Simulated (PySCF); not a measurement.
## Computed structure and properties of Pm(CN)3

System: Pm(CN)3 (singlet in the valence; each metal's 4f electrons, 4 of them, lie in its core potential, out of spins and levels); start: template (D3h). Method: PySCF 2.14.0, RKS PBE0, Pm lcecp-1-SVP with ECP50, C def2-SVP, N def2-SVP; non-relativistic Hamiltonian with scalar-relativistic core potentials where named; density fitting; no spin-orbit coupling.

Input of the relaxation:

```python
mol = gto.M(atom='''
Pm    -0.00000     0.00000     0.00000
C      2.49852    -0.00003    -0.00000
N      3.66849    -0.00005    -0.00000
C     -1.24923     2.16380    -0.00000
N     -1.83420     3.17703    -0.00000
C     -1.24929    -2.16377     0.00000
N     -1.83429    -3.17698     0.00000''',
    basis={'Pm': 'lcecp-1-SVP', 'C': 'def2-SVP', 'N': 'def2-SVP'},
    ecp={'Pm': 'lcecp-1-SVP'},
    charge=0, spin=0)
mf = dft.RKS(mol, xc='PBE0')
mf.grids.atom_grid = (50, 194)  # f atoms: unpruned, at least (60, 302)
mf = mf.density_fit()  # fitting sets: Pm AutoAux, C def2-universal-JKFIT, N def2-universal-JKFIT
mf.conv_tol = 1e-08; mf.max_cycle = 55
mf.kernel(dm0)  # dm0: converged density of the start geometry
# quasi-Newton relaxation in Cartesian coordinates to a largest gradient under 0.00045 Eh/bohr, steps kept in the point group
```

Run from Python with OMP_NUM_THREADS=2; the lines above give its settings. Where DIIS fails, smearing, a level shift and second-order steps follow.
It took 23 s on 2 threads of Arm Neoverse V2 (shared host), from the converged density of the start.

Course of the relaxation:

```tsv
step	energy above end (eV)	largest force component within the symmetry (eV/Å)
0	0.1159	0.443
1	0.0378	0.602
2	0.0076	0.780
3	0.0007	0.234
4	0.0000	0.020
5	0.0000	0.003
```

Relaxed geometry (D3h):

```xyz
7

Pm    0.0000    0.0000    0.0000
C     2.4120    0.0000    0.0000
N     3.5789   -0.0001    0.0000
C    -1.2060    2.0888    0.0000
N    -1.7894    3.0994    0.0000
C    -1.2060   -2.0888    0.0000
N    -1.7895   -3.0994    0.0000
```

```tsv
contact	Å
Pm1–C2 (CN)	2.412
Pm1–C4 (CN)	2.412
Pm1–C6 (CN)	2.412
```

On the finer grid (75, 302):

| Quantity | Value |
| --- | --- |
| HOMO | -9.69 eV |
| LUMO | -3.71 eV |
| Dipole about the centre of mass | 0.00 D |
| Set of Mulliken populations of Pm1 outside the core potential | s 2.23, p 6.20, d 1.07, f 0.04 |
| D3(BJ) dispersion energy (not in the energies) | -0.154 eV |

| atom | Mulliken (e) | Löwdin (e) | spin (e) |
| --- | --- | --- | --- |
| Pm1 | 1.46 | 0.92 | 0.00 |
| C2 | -0.39 | -0.28 | 0.00 |
| N3 | -0.09 | -0.02 | 0.00 |
| C4 | -0.39 | -0.28 | 0.00 |
| N5 | -0.09 | -0.02 | 0.00 |
| C6 | -0.39 | -0.28 | 0.00 |
| N7 | -0.09 | -0.02 | 0.00 |

The 4f levels lie in the core potential and are missing. Their spin isn't counted.

On the grid (50, 194), as all that follows. Harmonic modes: 1 unstable but soft, so probably a saddle point, though modes this soft are near the noise (counted below −25 cm⁻¹); lowest -29 cm⁻¹ (negative: unstable), highest 2281 cm⁻¹, zero-point energy 0.553 eV.

Taking off one CN (charge -1, singlet; the rest: singlet) in vacuum, both parts rigid, costs 8.64 eV; the small basis without counterpoise inflates it. Most of it is the attraction of opposite charges; other ways to part are cheaper, and one spin state was tried for the rest.

Rigid scan of CN along the line from its metal:

```csv
distance to C2 (Å),energy (eV)
2.11,0.659
2.21,0.259
2.31,0.057
2.41,0.000
2.51,0.046
2.61,0.164
2.81,0.532
3.11,1.222
3.51,2.134
4.01,3.084
```

One start shape was tried, so this needn't be the lowest isomer.

An lcecp potential fixes the number of 4f electrons, so in runs with it no electron can move into or out of that shell.
